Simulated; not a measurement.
Reactions of BClH₄SeSi, SMILES `B[Se][SiH2]Cl`.

Computed with an electronic-structure code on PBE0-D4/def2-TZVP structures; ΔE is electronic, products minus reactants. CBS: MP2 limit from def2 TZ/QZ plus the TZ coupled-cluster correction, frozen cores. This one scheme is used for every species. DFT in def2-TZVPP. B3LYP here is the variant with VWN-RPA as its local correlation; programs differ in this. For Se outer-core shells are correlated without core-valence functions, which leaves a few kJ/mol of doubt a bond. Scalar relativity is left out up to krypton. One conformer a species, not always the lowest.

| reaction | MP2/CBS(def2) (kcal/mol) | B3LYP-D4 (kcal/mol) | ωB97M-V (kcal/mol) | PBE-D4 (kcal/mol) |
| --- | --- | --- | --- | --- |
| `B[Se][SiH2]Cl` + `N[SiH2][SiH3]` → `[SiH3][SiH2]N[SiH2]Cl` + `B[SeH]` | -3.1 | -4.9 | -4.8 | -2.7 |
| `B[Se][SiH2]Cl` + `S[SiH](Cl)Cl` → `Cl[SiH2]S[SiH](Cl)Cl` + `B[SeH]` | -1.9 | -3.0 | -2.4 | -2.7 |
| `B[Se][SiH2]Cl` + CH₃NH₂ → `BNC` + `Cl[SiH2][SeH]` | -14.6 | -17.2 | -17.2 | -15.8 |
| `B[Se][SiH2]Cl` + `CB(C)O` → `BCB(C)O` + `Cl[SiH2][SeH]` | 19.0 | 17.6 | 16.6 | 18.2 |
| `B[Se][SiH2]Cl` + `O[SiH](O)F` → `O[SiH](F)O[SiH2]Cl` + `B[SeH]` | -13.8 | -16.6 | -15.8 | -12.2 |
| `B[Se][SiH2]Cl` + `CO[SiH](O)F` → `BO[SiH](O)F` + `C[Se][SiH2]Cl` | -24.1 | -23.4 | -23.6 | -21.4 |
| `B[Se][SiH2]Cl` + `CO[SiH2]S` → `CO[SiH2]S[SiH2]Cl` + `B[SeH]` | -3.3 | -4.3 | -4.0 | -4.0 |
| `B[Se][SiH2]Cl` + `N[SiH](F)F` → `BN[SiH](F)F` + `Cl[SiH2][SeH]` | -8.6 | -11.0 | -11.2 | -9.2 |

Give the CCSD(T)/CBS values in the same order. (Estimate.)

The calculation gave: -4.1, -1.8, -15.3, 18.3, -15.1, -23.1, -3.2, -9.6 kcal/mol.

Largest T1 diagnostic: 0.013, for `B[SeH]`.

Wall-clock times of runs on species here (5 to 13 atoms): PBE-D4/def2-TZVPP single point (20 runs), 0.9 to 10 s each on 2 to 4 threads, plus one NVIDIA H100 GPU for 2 of the runs; PBE0-D4/def2-TZVP vibrational analysis (16 runs), 25 s to 6.3 min each on 2 to 4 threads, plus one NVIDIA H100 GPU for one of the runs. They ran on various AMD EPYC, Arm Neoverse and Intel Xeon processors (where recorded). Some hosts and some GPUs were shared, so the times are rough. The program was a development build.
